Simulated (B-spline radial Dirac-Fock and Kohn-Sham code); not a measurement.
# X-ray lines that fill the 2s vacancy in Fr⁺

System: Fr⁺ in the configuration 1s2 2s2 2p6 3s2 3p6 3d10 4s2 4p6 4d10 4f14 5s2 5p6 5d10 6s2 6p6, inside a Watson sphere of charge -1 and radius 1.6 Å (a model of the Madelung potential; inside it an electron's potential energy is raised by 9.0 eV).

Input of the calculation (task.json; shells as n, l, electrons):

```json
{"items": [{
  "Z": 87,
  "q": 1,
  "cfg": [[1, 0, 2], [2, 0, 2], [2, 1, 6], [3, 0, 2], [3, 1, 6], [3, 2, 10], [4, 0, 2], [4, 1, 6], [4, 2, 10], [4, 3, 14], [5, 0, 2], [5, 1, 6], [5, 2, 10], [6, 0, 2], [6, 1, 6]],
  "A": 223,
  "rrms": 5.6951,
  "watson": [-1, 1.6],
  "do": ["binding", "quiet", "decay"],
  "holes": ["K", "L1", "L2", "L3", "M1", "M2", "M3", "M4", "M5", "N1", "N2", "N3", "N4", "N5", "N6", "N7"]
}]}
```

Command: `python xray_run.py task.json out`

Method: one-electron (LDA, Dirac) transition rates at Dirac-Fock energies. Computed with a B-spline atomic structure program.

```csv
line,multipole,energy (eV),width (meV),share (%)
L1-L2,E1,739.7,0.261,0.0141
L1-L3,E1,3615.0,75.9,4.11
Lβ4,E1,14318.1,630,34.1
Lβ3,E1,14976.7,623,33.8
L1-M4,E2,15508.4,26.0,1.41
L1-M5,E2,15643.6,38.7,2.10
Lγ2,E1,17631.0,166,8.99
Lγ3,E1,17799.0,183,9.91
L1-N4,E2,18037.0,4.10,0.222
L1-N5,E2,18068.3,6.54,0.354
L1-O2,E1,18459.5,37.3,2.02
Lγ4,E1,18495.2,41.3,2.24
L1-O4,E2,18579.2,0.646,0.0350
L1-O5,E2,18584.2,1.04,0.0561
L1-P2,E1,18627.9,5.71,0.309
L1-P3,E1,18632.8,5.92,0.321
```

The listed lines hold 100.0 % of the radiative rate. The radiative width is 1.85 eV in the length form and 1.86 eV in the velocity form; the two differ because the transition energies are not eigenvalue differences of the potential that gave the orbitals.
